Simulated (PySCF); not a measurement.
Mean polarisability (bohr³) of eight silicon and germanium compounds: PBE beside HF, computed with PySCF for isolated molecules in the bases named; differences from unrounded values. The eight are the first of their class met in an unordered collection, after screening for sound electronic states; none was chosen by its value. Each molecule has one DFT geometry for both levels.

```tsv
molecule	basis	HF	PBE	difference
difluoromethyl(fluoro)silane (CH3F3Si), SMILES F[SiH2]C(F)F	def2-TZVP	34.9	40.5	5.6
Si(CCH)(Cl)2(OMe) (C3H4Cl2OSi), SMILES C#C[Si](Cl)(Cl)OC	def2-TZVP	76.2	85.1	8.8
Se(OH)(OSiH3) (H4O2SeSi), SMILES [Se](O[SiH3])O	def2-TZVP	55.1	61.9	6.7
CH8FN3Si, SMILES FC[Si](N)(N)N	def2-TZVP	53.8	62.5	8.7
Si(Cl)2(Me)(SiH3) (CH6Cl2Si2), SMILES C[Si]([SiH3])(Cl)Cl	def2-TZVP	83.5	93.8	10.3
C2H5NOSi, SMILES N#CC[SiH2]O	def2-TZVP	51.0	56.8	5.8
Ge(F)2(Br)(OH) (BrF₂GeHO), SMILES [OH][Ge]([F])([Br])[F]	def2-TZVP	42.2	49.3	7.1
C2H7NSi2, SMILES [SiH3][C@H]1N=C[SiH2]1	def2-TZVP	75.8	84.6	8.8
```

PBE lies below HF in 0 and above it in 8 of the eight; the mean signed difference is 7.7 and the largest 10.3 bohr³.
